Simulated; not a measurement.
Values are calculated unless marked as measured or tabulated.
U76+, 16 electrons, occupied as [Ne] 3s2 3p4. Code: a radial shooting solver on a logarithmic mesh with Libxc functionals. Model: scalar-relativistic Kohn-Sham, BLYP, spin-polarised, spherical densities, finite nucleus; open shells are filled with parallel spins first (spin-orbit coupling, left out, can overturn this in heavy ions); Fermi nuclear charge, rms radius 5.8571 fm.

Unscreened Slater integrals over Kohn-Sham orbitals (hartree). They are taken over the spin-up orbitals.

\begin{tabular}{lr}
integral & value \\ \hline
F0(3p,3p) & 6.4172 \\
F2(3p,3p) & 3.1875 \\
F0(3p,3s) & 6.4322 \\
G1(3p,3s) & 4.1784 \\
F0(3p,2p) & 8.5014 \\
F2(3p,2p) & 2.2142 \\
G0(3p,2p) & 0.89965 \\
G2(3p,2p) & 0.99639 \\
F0(3s,3s) & 6.4635 \\
F0(3s,2p) & 8.4267 \\
G1(3s,2p) & 0.90489 \\
F0(2p,2p) & 17.278 \\
F2(2p,2p) & 8.1199 \\
\end{tabular}

Derived for the open shells (J is the average intra-shell exchange parameter used in DFT+U). 3p: J = F2/5 = 0.6375 hartree.

Time and hardware: the run behind this took 0.12 s of wall time on one thread (processor not recorded).
